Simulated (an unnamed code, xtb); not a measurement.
One start, two levels: O4Si4, start arrangement: cube, atoms in the order Si-O-Si-O-Si-O-Si-O.

```xyz
8

Si     0.6153    -1.3872    -0.2451
O      0.5217    -0.0814    -1.4437
Si    -1.1639     0.2245    -0.9788
O     -1.0702    -1.0814     0.2198
Si    -0.5217     0.0814     1.4437
O     -0.6153     1.3872     0.2451
Si     1.0702     1.0814    -0.2198
O      1.1639    -0.2245     0.9788
```
Charge 0, spin multiplicity 1.

With GFN2-xTB as run in xtb the first stationary point (saddle of order 3, 203i, 203i, 203i cm⁻¹; Td, probably held by the symmetry of the start) lies 25.9 kcal/mol below the start; after following the imaginary mode down by a further 69.4 kcal/mol, the atoms rearrange to a network that is three-dimensional, 8 bonds (4 O with 2 neighbours, 4 Si with 2 neighbours); point group D2d.

Question: What does PBE0/def2-SVP, restricted (unnamed code) give from the same start?

Answer: A different structure: the first stationary point (minimum) lies 54.9 kcal/mol below the start; the network of the start is kept, and the end is three-dimensional, 12 bonds (4 O with 3 neighbours, 4 Si with 3 neighbours); point group Td.
Bonds (Å): Si1–O2 1.859, Si1–O4 1.859, Si1–O8 1.859, O2–Si3 1.859, O2–Si7 1.859, Si3–O4 1.859, Si3–O6 1.859, O4–Si5 1.859, Si5–O6 1.859, Si5–O8 1.859, O6–Si7 1.859, Si7–O8 1.859; angles (°): O2–Si1–O4 82.4, O2–Si1–O8 82.4, O4–Si1–O8 82.4, Si1–O2–Si3 97.1, Si1–O2–Si7 97.1, Si3–O2–Si7 97.1, O2–Si3–O4 82.4, O2–Si3–O6 82.4, O4–Si3–O6 82.4, Si1–O4–Si3 97.1, Si1–O4–Si5 97.1, Si3–O4–Si5 97.1, O4–Si5–O6 82.4, O4–Si5–O8 82.4 (the first ones only). The multiplicity was held at 1; other spin states were not compared, and one may lie lower.
PBE0: Another start of this set ends 9.01 kcal/mol lower at this level (three-dimensional, 8 bonds (4 O with 2 neighbours, 4 Si with 2 neighbours); D2d). Bonds are judged by distance (1.2 times the sum of covalent radii, 1.32 for bridging hydrogen, 1.5 where pieces are held stiffly; atoms across a flat four-ring of two O, N, S or halogen bridges, and doubly bridged s-block atoms, are not joined).
